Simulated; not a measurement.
`[AlH2][SiH]([SiH3])Cl` + `C[O][AlH][NH2]` → `[NH2][AlH][SiH]([SiH3])Cl` + `C[O][AlH2]`  (redistribution)

Computed with an electronic-structure code on PBE0-D4/def2-TZVP structures; ΔE is electronic, products minus reactants. CCSD(T)/CBS adds triple-zeta CCSD(T) − MP2 to the extrapolated MP2 energy (def2 sets, frozen cores). This one scheme is used for every species. DFT in def2-TZVPP. B3LYP here is the variant with VWN-RPA as its local correlation; programs differ in this. One conformer a species, not always the lowest.

```tsv
level	ΔE (kJ/mol)	difference from CCSD(T)/CBS
PBE-D4	-12.9	-3.2
PBE0-D4	-10.0	-0.3
ωB97X-V	-10.3	-0.6
B2PLYP	-10.1	-0.4
PBE	-11.3	-1.6
r2SCAN	-9.5	0.2
PBE0	-8.5	1.2
B3LYP	-9.2	0.5
MP2/def2-TZVPP	-11.0	-1.3
SCS-MP2/def2-TZVPP	-10.3	-0.6
CCSD/def2-TZVPP	-8.8	0.9
CCSD(T)/def2-TZVPP	-10.4	-0.7
HF/def2-QZVPP	-3.8	5.9
SCS-MP2/def2-QZVPP	-9.7	0.0
HF/CBS(def2)	-3.7	6.0
MP2/CBS(def2)	-10.3	-0.6
CCSD(T)/CBS	-9.7	0
```

Largest T1 diagnostic among the species: 0.012.

In def2-TZVPP, CCSD(T) changes the Hartree–Fock value by −6.2 kJ/mol (the triples alone add −1.6 kJ/mol) and MP2 changes it by −6.8 kJ/mol.

CCSD(T)/CBS has its own doubt, a few kJ/mol and more with outer-core shells, so smaller differences from it don't rank the levels.

Wall times of runs on species here (8 to 12 atoms): PBE-D4/def2-TZVPP single point (4 runs), 0.85 to 7 s each; PBE0-D4/def2-TZVP vibrational analysis (2 runs), 27 s to 4.3 min each. They ran on 2 to 4 threads of various AMD EPYC and Arm Neoverse processors (where recorded). Some hosts were shared with other jobs. The program was a development build.
